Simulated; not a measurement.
Isoelectronic series with 17 electrons, all held in the configuration [Ne] 3s2 3p5, which need not be the ground one along the series. All-electron calculation, scalar-relativistic Kohn-Sham, PBE, spin-polarised, spherical densities, point nucleus; open shells are filled with parallel spins first (spin-orbit coupling, left out, can overturn this in heavy ions). Program: a radial shooting solver on a logarithmic mesh with Libxc functionals. Total energies (hartree) and mean radii <r> (bohr):

| ion | E (hartree) | 3p down | 3p up |
|---|---|---|---|
| Cl | -461.44137 | 1.859 | 1.831 |
| Mn8+ | -1136.69171 | 0.7941 | 0.7922 |
| As16+ | -2129.87453 | 0.5190 | 0.5183 |
| Nb24+ | -3450.16542 | 0.3859 | 0.3856 |
| In32+ | -5110.77604 | 0.3067 | 0.3064 |
| La40+ | -7129.3477 | 0.2538 | 0.2536 |
| Tb48+ | -9528.9984 | 0.2159 | 0.2158 |
| Ta56+ | -12339.9952 | 0.1873 | 0.1872 |
| Tl64+ | -15602.4221 | 0.1648 | 0.1648 |
| Ac72+ | -19370.6251 | 0.1467 | 0.1467 |
| Bk80+ | -23721.1145 | 0.1318 | 0.1317 |
| Db88+ | -28767.9506 | 0.1192 | 0.1191 |

Timing: 12 timed runs behind this took 0.08 to 0.11 s of wall time each (median 0.095 s), on one thread (processor not recorded).
